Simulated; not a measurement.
The input:
Input:
```yaml
crystal:
  periodic: [false, false, false]
  atoms:
    - {symbol: Te, position_ang: [0.00024344, -0.00520567, 0.19683257]}
    - {symbol: Cl, position_ang: [1.52359952, -1.93354330, -0.20364566]}
    - {symbol: Cl, position_ang: [1.93806377, 1.52729837, -0.11262876]}
    - {symbol: Cl, position_ang: [-1.52397184, 1.94150491, -0.09739239]}
    - {symbol: Cl, position_ang: [-1.93843609, -1.51933676, -0.18840929]}
basis:
  gaussian:
    orbitals: STO-3G
hamiltonian:
  xc: pbe0
total_charge: -1
magnetization: {spin_polarized: true, initial_magnetization: 1}
```

**Question.** Estimate the <S^2> that PBE0/STO-3G run with an electronic-structure code returns for this input.

**Answer.** 0.753

**Question.** What is the computed total energy (PBE0/STO-3G)?

**Answer.** -8369.254472 Ha

**Question.** Give the number of basis functions at the level PBE0/STO-3G.

**Answer.** 63

A gas-phase anion may not be bound at this level; its values then depend on the basis.
